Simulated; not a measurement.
All-electron atom: Md+ in [Rn] 5f13 7s1. All-electron calculation, scalar-relativistic Kohn-Sham, LDA (Slater exchange, VWN5 correlation), spin-unpolarised, spherical densities, finite nucleus; Fermi nuclear charge, rms radius 5.89 fm (estimated from 0.836 A^(1/3) + 0.57 fm); hard spherical wall at 6 bohr. Program: a radial shooting solver on a logarithmic mesh with Libxc functionals.

Unscreened Slater integrals over Kohn-Sham orbitals (cm^-1). Empty in this configuration: 6d.

integral    value
F0(7s,7s)   63753
F0(7s,5f)   79125
G3(7s,5f)  4705.3
F0(7s,6p)   76144
G1(7s,6p)  9244.4
F0(7s,6s)   78306
G0(7s,6s)  3192.7
F0(7s,6d)   67855
G2(7s,6d)   30147
F0(5f,5f)  185880
F2(5f,5f)   90725
F4(5f,5f)   58893
F6(5f,5f)   43143
F0(5f,6p)  142660
F2(5f,6p)   60690
G2(5f,6p)   38971
G4(5f,6p)   28584
F0(5f,6s)  169400
G3(5f,6s)   51488
F0(5f,6d)   93605
F2(5f,6d)   26041
F4(5f,6d)   12948
G1(5f,6d)   14145
G3(5f,6d)   10271
G5(5f,6d)  7628.8
F0(6p,6p)  124870
F2(6p,6p)   67784
F0(6p,6s)  138680
G1(6p,6s)   82933
F0(6p,6d)   89255
F2(6p,6d)   39068
G1(6p,6d)   40632
G3(6p,6d)   25061
F0(6s,6s)  160610
F0(6s,6d)   92905
G2(6s,6d)   16812
F0(6d,6d)   74695
F2(6d,6d)   39517
F4(6d,6d)   26017

Derived for the open shells (J is the average intra-shell exchange parameter used in DFT+U). 5f: F4/F2 = 0.649, F6/F2 = 0.476, J = (286 F2 + 195 F4 + 250 F6)/6435 = 7493 cm^-1.

The run behind this took 0.19 s of wall time on one thread (processor not recorded).
